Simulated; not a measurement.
Cost and result up the ladder for SnEtMe3 (C₅H₁₄Sn) (20 atoms). Total charge 0; singlet. Geometry: r2SCAN-D4/def2-SVP.

Cartesian coordinates in Å:
```
C -0.492 0.322 1.651
C 0.197 -0.783 2.450
C 2.041 0.481 -0.818
C -1.187 1.751 -1.533
C -0.666 -1.739 -1.216
Sn -0.082 0.213 -0.483
H -1.587 0.280 1.783
H -0.176 1.320 2.003
H -0.022 -0.712 3.530
H -0.124 -1.785 2.121
H 1.294 -0.743 2.341
H 2.271 0.413 -1.892
H 2.614 -0.296 -0.290
H 2.369 1.466 -0.453
H -0.974 1.709 -2.612
H -0.905 2.747 -1.160
H -2.268 1.614 -1.383
H -0.528 -1.796 -2.307
H -1.724 -1.938 -0.986
H -0.052 -2.524 -0.748
```

The program on 4 threads of Arm Neoverse V2 on a shared host. Times are rough, and most runs start from the orbitals of an earlier one. PBE0-D4/def2-TZVP serves as the yardstick here, not as an exact answer. Differences are given only for rows in sets of like size (and for xTB, whose basis is part of the method), since another set adds its own error. Binding counts from free atoms at the same level (C triplet, Sn triplet, H doublet; other spins of the atoms weren't run), without zero-point energy or a counterpoise term.

In the def2 sets Sn takes a core potential, while STO-3G treats all electrons; there is no spin–orbit coupling. B3LYP takes the VWN-RPA correlation. Correlated methods freeze 9 core orbitals; core or outer-core shells of Sn are correlated, in sets that lack core-valence functions.

Correlated methods converge slowly with the basis.

```json
{"level": "HF/STO-3G", "functions": "66", "wall time": "0.45 s", "binding energy per atom (eV)": "3.84", "difference from PBE0-D4/def2-TZVP (eV)": "–"}
{"level": "PBE-D4/def2-SVP", "functions": "166", "wall time": "1.9 s", "binding energy per atom (eV)": "3.85", "difference from PBE0-D4/def2-TZVP (eV)": "–"}
{"level": "LDA (SPW92)/def2-TZVP", "functions": "289", "wall time": "2.1 s", "binding energy per atom (eV)": "4.27", "difference from PBE0-D4/def2-TZVP (eV)": "0.46"}
{"level": "PBE0-D4/def2-SVP", "functions": "166", "wall time": "2.6 s", "binding energy per atom (eV)": "3.82", "difference from PBE0-D4/def2-TZVP (eV)": "–"}
{"level": "PBE-D4/def2-TZVP (with forces)", "functions": "289", "wall time": "4.1 s", "binding energy per atom (eV)": "3.84", "difference from PBE0-D4/def2-TZVP (eV)": "0.03"}
{"level": "PBE0-D4/def2-TZVP", "functions": "289", "wall time": "5.5 s", "binding energy per atom (eV)": "3.81", "difference from PBE0-D4/def2-TZVP (eV)": "0.00"}
{"level": "BHLYP-D4/def2-TZVP", "functions": "289", "wall time": "5.5 s", "binding energy per atom (eV)": "3.72", "difference from PBE0-D4/def2-TZVP (eV)": "-0.08"}
{"level": "B3LYP-D4/def2-TZVP", "functions": "289", "wall time": "5.5 s", "binding energy per atom (eV)": "3.79", "difference from PBE0-D4/def2-TZVP (eV)": "-0.01"}
{"level": "MP2/def2-TZVP", "functions": "289", "wall time": "6.5 s", "binding energy per atom (eV)": "3.69", "difference from PBE0-D4/def2-TZVP (eV)": "-0.12"}
{"level": "r2SCAN-D4/def2-TZVP", "functions": "289", "wall time": "7 s", "binding energy per atom (eV)": "3.80", "difference from PBE0-D4/def2-TZVP (eV)": "-0.01"}
```
